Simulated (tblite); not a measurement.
Isomers of C3H2FN3. Computed values, GFN2-xTB/tblite, gas phase, harmonic and unscaled. Errors from tens to a few hundred cm⁻¹ against measured bands are possible. One conformer each.

Electronic energies: GFN2-xTB at the same geometries; isomer energies are rough at this level and their order can be wrong.

| SMILES | electronic energy, lowest = 0 (kJ/mol) |
| --- | --- |
| Fc1ccnnn1 | 49.8 |
| Fc1cncnn1 | 0.0 |
| Fc1cnnnc1 | 60.9 |

Problem. How do GFN2-xTB zero-point energies change the relative energies?

Solution. 
```csv
SMILES,ZPE (kJ/mol),of it from modes above 1550 cm⁻¹,electronic (kJ/mol),"with ZPE, lowest = 0 (kJ/mol)",lowest mode (cm⁻¹),rings
Fc1cncnn1,140.5,36.8,0.0,0.0,132,1
Fc1ccnnn1,139.7,37.0,49.8,49.1,161,1
Fc1cnnnc1,139.3,36.9,60.9,59.6,150,1
```

The zero-point energies span 1.2 kJ/mol, from `Fc1cnnnc1` to `Fc1cncnn1`. The order is unchanged.

Problem. What do entropy and thermal enthalpy add at 298.15 K and 1 bar (rigid rotor, harmonic oscillator, one conformer each)?

Solution. 
| SMILES | point group | symmetry number | S (J/(mol K)) | H − H(0) (kJ/mol) | ZPE + H − H(0) − TS (kJ/mol) |
| --- | --- | --- | --- | --- | --- |
| Fc1cncnn1 | Cs | 1 | 311.2 | 16.23 | 63.9 |
| Fc1ccnnn1 | Cs | 1 | 310.3 | 16.18 | 63.4 |
| Fc1cnnnc1 | C2v | 2 | 305.6 | 16.29 | 64.5 |

Run times: 3 timed runs behind this (GFN2-xTB harmonic vibrations; inputs of 9 atoms) took 0.12 to 0.13 s of wall time each, on one thread of AMD EPYC 9R14 or Arm Neoverse V2. The hosts were shared with other jobs, which can slow a run.
